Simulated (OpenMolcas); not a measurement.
Pa3+ in SrO: curves along the breathing mode

Pa3+ with its 6 nearest oxide ions, on the Sr site of SrO (a = 5.1602 Å, distance in the model lattice 2.580 Å). The rest of the host is ab initio model potentials to 7.6 Å, with orthogonalisation functions on the cations behind the ligands, and point charges beyond; the distance is set by hand and nothing relaxes, and no local charge compensation is placed. Ligand basis ANO-RCC-VDZP.

```yaml
Program: OpenMolcas 26.06
Method: CASSCF
Basis: ANO-RCC-VDZP [8s7p5d3f1g]
Scalar_Hamiltonian: DKH2, point nucleus
Active_space: 2 electrons in 7 orbitals (5f)
State_averaging: 2S+1 = 3 even, 21 roots; 2S+1 = 1 even, 28 roots kept (CI in the orbitals of an earlier block)
Spin-orbit_coupling: state interaction with AMFI integrals over the reference wave functions
```

Spin-free energies (labels of O, the rotations of Oh) in cm-1 above the lowest fitted minimum, as all ligands move together:

```json
{"R (Å)": "2.313", "3T1": "1780", "3T2": "4100", "3T1(2)": "4610", "1A1": "3920", "3E": "7580", "1T1": "6870", "1E": "8480"}
{"R (Å)": "2.367", "3T1": "-10", "3T2": "2120", "3T1(2)": "2500", "1A1": "2740", "3E": "5100", "1T1": "5140", "1E": "6330"}
{"R (Å)": "2.422", "3T1": "1210", "3T2": "3190", "3T1(2)": "3490", "1A1": "4470", "3E": "5760", "1T1": "6420", "1E": "7270"}
{"R (Å)": "2.476", "3T1": "5050", "3T2": "6920", "3T1(2)": "7180", "1A1": "8730", "3E": "9150", "1T1": "10300", "1E": "10910"}
{"R (Å)": "2.531", "3T1": "11400", "3T2": "13160", "3T1(2)": "13400", "1A1": "15410", "3E": "15110", "1T1": "16680", "1E": "17100"}
{"R (Å)": "2.639", "3T1": "30280", "3T2": "31890", "3T1(2)": "32130", "1A1": "34790", "3E": "33430", "1T1": "35610", "1E": "35770"}
```

Cubic fits give the following; the wavenumber is harmonic, with the mass of all moving ligands, small differences in it between states hang on the degree of the fit, a number in brackets counts states of one label, and the table is a selection of at most 14 states with clean curves.

| State | R0 (Å) | Breathing mode (cm-1) | Minimum (cm-1) |
| --- | --- | --- | --- |
| 3T1 | 2.372 | 588 | 0 |
| 3T2 | 2.375 | 590 | 2120 |
| 3T1(2) | 2.377 | 594 | 2480 |
| 1A1 | 2.361 | 582 | 2750 |
| 3E | 2.383 | 595 | 5000 |
| 1T1 | 2.371 | 587 | 5160 |
| 1E | 2.378 | 594 | 6300 |
| 3T2(2) | 2.381 | 595 | 8000 |
| 3T1(3) | 2.384 | 595 | 8380 |
| 1T2 | 2.380 | 592 | 8790 |
| 3A2 | 2.384 | 594 | 9620 |
| 1T2(2) | 2.373 | 591 | 13950 |
| 1E(2) | 2.380 | 593 | 18160 |
| 1T2(3) | 2.376 | 594 | 18090 |

For an f ion spin-orbit coupling outweighs the ligand field, so these spin-free curves are not those of observable levels.

Without dynamic correlation the ligand-field splitting of an f shell can come out too small, at times by half. No measured value stands beside these numbers.

Run times: 6 timed runs behind this (inputs of 19 atoms) needed 36 to 47 s of wall time each (median 43 s), on one thread of Arm Neoverse V1. Launch command: `OMP_NUM_THREADS=1 MOLCAS_MEM=2457 MOLCAS_PROJECT=a pymolcas a.inp > a.log`. The machines were shared, so the times are rough.
